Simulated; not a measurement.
## Molecular dynamics of H3Ir12C

The input (input.yaml):

```yaml
accuracy: low
crystal:
  lattice:
    - [5.43058, 0.0, 0.0]
    - [2.71529, 4.70302, 0.0]
    - [0.0, 0.0, 19.43405]
  atoms:
    - { symbol: Ir, position: [0.1666667, 0.1666667, 0.0514561] }
    - { symbol: Ir, position: [0.6666667, 0.1666667, 0.0514561] }
    - { symbol: Ir, position: [0.1666667, 0.6666667, 0.0514561] }
    - { symbol: Ir, position: [0.6666667, 0.6666667, 0.0514561] }
    - { symbol: Ir, position: [-0.1666667, 0.3333333, 0.1655355] }
    - { symbol: Ir, position: [0.3333333, 0.3333333, 0.1655355] }
    - { symbol: Ir, position: [-0.1666667, 0.8333333, 0.1655355] }
    - { symbol: Ir, position: [0.3333333, 0.8333333, 0.1655355] }
    - { symbol: Ir, position: [0.0, 0.0, 0.2796149] }
    - { symbol: Ir, position: [0.5, 0.0, 0.2796149] }
    - { symbol: Ir, position: [0.0, 0.5, 0.2796149] }
    - { symbol: Ir, position: [0.5, 0.5, 0.2796149] }
    - { symbol: C, position: [0.1729302, 0.1602536, 0.4658481] }
    - { symbol: H, position: [0.1324586, -0.0059107, 0.4843723] }
    - { symbol: H, position: [0.3793432, 0.1208665, 0.4843723] }
    - { symbol: H, position: [0.0073816, 0.3674181, 0.4843723] }
basis:
  ecutwfc: 420.0
kpoints:
  mp_grid: { grid: [2, 2, 1] }
hamiltonian:
  xc: pbe
  dispersion: d3bj
scf:
  occupations: { method: fermi_dirac, width: 0.1 }
  lower_state_search: "off"
md:
  timestep: 0.75
  n_steps: 410
  ensemble: nve
  initial_velocities: zero
  seed: 677418
  initial_site_velocities:
    - { site: 12, velocity: [0.0, 0.0, -0.011329] }
    - { site: 13, velocity: [0.0, 0.0, -0.011329] }
    - { site: 14, velocity: [0.0, 0.0, -0.011329] }
    - { site: 15, velocity: [0.0, 0.0, -0.011329] }
  constraints: [{ sites: [0, 1, 2, 3] }]
```

Command:

```bash
$ dft run input.yaml --threads 2 --pin off --max-ram 5120MiB --backend cpu --events-out ev --progress --plain --runs-dir out
```

It starts from an unrelaxed structure (largest force component 1.35 eV/Å).

Output, in part (step lines):

```
md step     0: t =     0.00 fs  T =    64.5 K  F+E_penalty+E_count = -143522.50872056 eV  E_kin = 0.099999 eV  conserved = -143522.40872165 eV  (11 SCF iters)
[... lines left out ...]
```

The steps, from the saved trajectory:

```tsv
time (fs)	T (K)	potential energy less start (eV)	conserved less start (meV/atom)
0.0	64	0.000	0.00
9.8	330	-0.413	-0.07
19.5	232	-0.261	-0.01
29.2	554	-0.760	-0.05
39.0	656	-0.918	-0.01
48.8	1132	-1.657	-0.10
58.5	1138	-1.665	-0.02
68.2	1303	-1.925	-0.23
78.0	447	-0.596	-0.11
87.8	503	-0.681	-0.02
97.5	1265	-1.865	-0.18
107.2	1223	-1.802	-0.36
117.0	873	-1.259	-0.29
126.8	595	-0.824	-0.05
136.5	378	-0.485	0.10
146.2	283	-0.339	0.02
156.0	386	-0.505	-0.36
165.8	301	-0.379	-0.75
175.5	278	-0.332	-0.06
185.2	220	-0.239	0.16
195.0	546	-0.755	-0.56
204.8	657	-0.924	-0.28
214.5	988	-1.433	-0.03
224.2	1185	-1.740	-0.18
234.0	609	-0.846	-0.11
243.8	933	-1.356	-0.50
253.5	933	-1.346	0.06
263.2	880	-1.265	0.03
273.0	567	-0.788	-0.60
282.8	603	-0.847	-0.77
292.5	419	-0.552	-0.20
302.2	558	-0.772	-0.38
```

All steps were run. The conserved energy stayed within 0.9 meV per atom of its start (net change -0.44 meV per atom), so the integration is sound. A run of 0.31 ps of so small a system gives no equilibrium averages. Limits of this set-up: coarse k mesh, thin slab, slab without dipole correction, odd electron count without spin, low accuracy level.

Mean squared displacements from the first frame to the last: Ir 0.00 Å², C 0.89 Å², H 6.02 Å².

Last frame:

```xyz
16
Lattice="5.4306 0.0000 0.0000 2.7153 4.7030 0.0000 0.0000 0.0000 19.4340" Properties=species:S:1:pos:R:3
Ir 1.358 0.784 1.000
Ir 4.073 0.784 1.000
Ir 2.715 3.135 1.000
Ir 5.431 3.135 1.000
Ir 0.001 1.556 3.193
Ir 2.717 1.563 3.190
Ir 1.359 3.929 3.177
Ir 4.077 3.910 3.200
Ir -0.034 -0.033 5.404
Ir 2.750 -0.030 5.406
Ir 1.354 2.359 5.373
Ir 4.071 2.347 5.390
C 1.285 1.272 8.271
H 2.165 1.988 8.196
H 0.307 1.522 8.343
H 1.652 0.166 8.336
```

Run time: 68 min on 2 threads of Arm Neoverse N1, with other jobs on the host, peak memory 1.2 GiB.
